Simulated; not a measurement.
Input:

```yaml
crystal:
  periodic: [false, false, false]
  atoms:
    - { symbol: Al, position_ang: [0.0, 0.0, 0.0] }
    - { symbol: Cl, position_ang: [0.0, 0.0, 2.58] }
    - { symbol: O, position_ang: [1.5415, 0.0, -0.89] }
    - { symbol: H, position_ang: [1.8414, -0.9519, -1.0449] }
    - { symbol: O, position_ang: [-1.5415, 0.0, -0.89] }
    - { symbol: H, position_ang: [-2.0512, -0.8467, -0.6815] }
    - { symbol: F, position_ang: [0.0892, 1.8864, 0.6275] }
    - { symbol: H, position_ang: [0.0666, 1.4094, 1.7633] }
basis:
  gaussian: { orbitals: def2-SVP }
hamiltonian:
  xc: pbe0
relax:
  f_tol: 0.15
  max_steps: 25
  restrain:
    - { distance: [0, 6], at: 2.89, k: 30.0 }
    - { distance: [7, 1], at: 2.57, k: 30.0 }
    - { distance: [0, 1], at: 2.23, k: 30.0 }
    - { distance: [7, 6], at: 0.92, k: 30.0 }
```

Run as:

```bash
$ dft run input.yaml --threads 2 --pin off --max-ram 3072MiB --backend cpu --events-out ev --progress --plain --runs-dir out
```

Hardware: 2 threads of Arm Neoverse V2, on a shared host.

Question: Roughly how long does this run take, and how much memory?

Answer: 24 s, with a peak of 0.19 GiB, for 11 ionic steps.
